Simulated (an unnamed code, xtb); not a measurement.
One start relaxed at several levels (xtb for GFN2-xTB, else the unnamed code in def2-TZVP with def2 ECPs; the unnamed code runs restricted): WO2Cl2, start shape: square planar, trans Cl/O, Cl/O.

```xyz
5

W      0.1157    -0.1048     0.0477
Cl    -0.0210     1.8008    -1.7014
Cl    -2.3440     0.3415     0.7261
O      0.2219    -1.5858     1.4072
O      2.0274    -0.4516    -0.4796
```
Charge 0, spin multiplicity 1.

The start has about C2v symmetry, which a relaxation tends to keep; saddle points are then followed down their imaginary modes, and whether a run stops on one can hang on numerical noise. Bonds are judged by distance (1.2 times the sum of covalent radii, 1.32 for bridging hydrogen, 1.5 where pieces are held stiffly; atoms across a flat four-ring of two O, N, S or halogen bridges, and doubly bridged s-block atoms, are not joined).

| level | first stationary point | lowering from it (kcal/mol) | final structure | point group | Cl–W bonds (Å) | O–W bonds (Å) | lowest mode (cm⁻¹) | rough cost (core-s, shared machine) |
|---|---|---|---|---|---|---|---|---|
| GFN2-xTB | first-order saddle, 119i cm⁻¹ | 56.5 | same bonds, tetrahedral | C2v | 2.171 | 1.675 | 119 | - |
| PBE | saddle of order 2, 253i, 88i cm⁻¹ | 92.5 | same bonds, tetrahedral | C2v | 2.267 | 1.716 | 111 | 200 |
| B3LYP (VWN5) | saddle of order 2, 261i, 75i cm⁻¹ | 94.9 | same bonds, tetrahedral | C2v | 2.273 | 1.705 | 114 | 200 |

Spin–orbit coupling is left out, which matters for heavy atoms.
